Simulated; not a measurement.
Reactions of `FC(F)(F)C[O][Ti]([Cl])([Cl])[Cl]`.

Calculated with an electronic-structure code (gas phase, PBE0-D4/def2-TZVP geometries, no zero-point term in ΔE). CBS: MP2 limit from def2 TZ/QZ plus the TZ coupled-cluster correction, frozen cores. This one scheme is used for every species. Functionals use def2-TZVPP. B3LYP here is the variant with VWN-RPA as its local correlation; programs differ in this. For Br, Ga, Ti outer-core shells are correlated without core-valence functions, which leaves a few kJ/mol of doubt a bond. Scalar relativity is left out up to krypton. One conformer a species, not always the lowest.

```json
{"reaction": "`FC(F)(F)C[O][Ti]([Cl])([Cl])[Cl]` + H₂ → `C[O][Ti]([Cl])([Cl])[Cl]` + `FC(F)F`", "RPA@PBE/def2-TZVPP (kJ/mol)": "-46", "B3LYP-D4 (kJ/mol)": "-49", "PBE-D4 (kJ/mol)": "-46", "ωB97X-V (kJ/mol)": "-45", "CCSD(T)/CBS(def2) (kJ/mol)": "-46"}
{"reaction": "`FC(F)(F)C[O][Ti]([Cl])([Cl])[Cl]` + HBr → `[Cl][Ti]([Cl])([Cl])[Br]` + `OCC(F)(F)F`", "RPA@PBE/def2-TZVPP (kJ/mol)": "-5", "B3LYP-D4 (kJ/mol)": "-3", "PBE-D4 (kJ/mol)": "-10", "ωB97X-V (kJ/mol)": "1", "CCSD(T)/CBS(def2) (kJ/mol)": "-12"}
{"reaction": "`FC(F)(F)C[O][Ti]([Cl])([Cl])[Cl]` + NH₃ → `NCC(F)(F)F` + `[OH][Ti]([Cl])([Cl])[Cl]`", "RPA@PBE/def2-TZVPP (kJ/mol)": "2", "B3LYP-D4 (kJ/mol)": "2", "PBE-D4 (kJ/mol)": "0", "ωB97X-V (kJ/mol)": "-5", "CCSD(T)/CBS(def2) (kJ/mol)": "-1"}
{"reaction": "`FC(F)(F)C[O][Ti]([Cl])([Cl])[Cl]` + `C#C` → `C#[C][Ti]([Cl])([Cl])[Cl]` + `OCC(F)(F)F`", "RPA@PBE/def2-TZVPP (kJ/mol)": "109", "B3LYP-D4 (kJ/mol)": "120", "PBE-D4 (kJ/mol)": "113", "ωB97X-V (kJ/mol)": "124", "CCSD(T)/CBS(def2) (kJ/mol)": "116"}
{"reaction": "`FC(F)(F)C[O][Ti]([Cl])([Cl])[Cl]` + H₂S → `FC(F)(F)S` + `C[O][Ti]([Cl])([Cl])[Cl]`", "RPA@PBE/def2-TZVPP (kJ/mol)": "42", "B3LYP-D4 (kJ/mol)": "33", "PBE-D4 (kJ/mol)": "27", "ωB97X-V (kJ/mol)": "35", "CCSD(T)/CBS(def2) (kJ/mol)": "38"}
{"reaction": "`FC(F)(F)C[O][Ti]([Cl])([Cl])[Cl]` + `CC(C)N` → `CC(C)[NH][Ti]([Cl])([Cl])[Cl]` + `OCC(F)(F)F`", "RPA@PBE/def2-TZVPP (kJ/mol)": "40", "B3LYP-D4 (kJ/mol)": "45", "PBE-D4 (kJ/mol)": "44", "ωB97X-V (kJ/mol)": "45", "CCSD(T)/CBS(def2) (kJ/mol)": "35"}
{"reaction": "`FC(F)(F)C[O][Ti]([Cl])([Cl])[Cl]` + CH₃SH → `C[S][Ti]([Cl])([Cl])[Cl]` + `OCC(F)(F)F`", "RPA@PBE/def2-TZVPP (kJ/mol)": "39", "B3LYP-D4 (kJ/mol)": "41", "PBE-D4 (kJ/mol)": "32", "ωB97X-V (kJ/mol)": "50", "CCSD(T)/CBS(def2) (kJ/mol)": "33"}
{"reaction": "`FC(F)(F)C[O][Ti]([Cl])([Cl])[Cl]` + NH₃ → `[NH2][Ti]([Cl])([Cl])[Cl]` + `OCC(F)(F)F`", "RPA@PBE/def2-TZVPP (kJ/mol)": "65", "B3LYP-D4 (kJ/mol)": "67", "PBE-D4 (kJ/mol)": "65", "ωB97X-V (kJ/mol)": "63", "CCSD(T)/CBS(def2) (kJ/mol)": "62"}
{"reaction": "`FC(F)(F)C[O][Ti]([Cl])([Cl])[Cl]` + `[OH][GaH2]` → `FC(F)(F)C[O][GaH2]` + `[OH][Ti]([Cl])([Cl])[Cl]`", "RPA@PBE/def2-TZVPP (kJ/mol)": "8", "B3LYP-D4 (kJ/mol)": "7", "PBE-D4 (kJ/mol)": "8", "ωB97X-V (kJ/mol)": "3", "CCSD(T)/CBS(def2) (kJ/mol)": "8"}
{"reaction": "`FC(F)(F)C[O][Ti]([Cl])([Cl])[Cl]` + `[SiH3]S` → `FC(F)(F)S[SiH3]` + `C[O][Ti]([Cl])([Cl])[Cl]`", "RPA@PBE/def2-TZVPP (kJ/mol)": "42", "B3LYP-D4 (kJ/mol)": "32", "PBE-D4 (kJ/mol)": "27", "ωB97X-V (kJ/mol)": "36", "CCSD(T)/CBS(def2) (kJ/mol)": "38"}
```

Largest T1 diagnostic: 0.026, for `C[S][Ti]([Cl])([Cl])[Cl]`, so its coupled-cluster energy is less sure.

Wall-clock times of runs on species here (2 to 16 atoms): PBE-D4/def2-TZVPP single point (23 runs), 0.1 to 10 s each on 2 to 8 threads, plus one NVIDIA H100 GPU for 2 of the runs; PBE0-D4/def2-TZVPP single point (23 runs), 0.05 to 12 s each on 2 to 8 threads, plus one NVIDIA H100 GPU for 2 of the runs; B3LYP-D4/def2-TZVPP single point (23 runs), 0.1 to 16 s each on 2 to 8 threads, plus one NVIDIA H100 GPU for 2 of the runs; PBE0-D4/def2-TZVP relaxation (23 runs), 0.15 s to 2 min each on 2 to 8 threads, plus one NVIDIA H100 GPU for 2 of the runs; CCSD(T)/def2-TZVPP single point (23 runs), 0.1 s to 6.3 min each on 2 to 8 threads, plus one NVIDIA H100 GPU for 3 of the runs; PBE0-D4/def2-TZVP vibrational analysis (23 runs), 0.15 s to 4.6 min each on 2 to 8 threads, plus one NVIDIA H100 GPU for 2 of the runs. They ran on various AMD EPYC, Arm Neoverse and Intel Xeon processors (where recorded). Some hosts and some GPUs were shared, so the times are rough. The program was a development build.
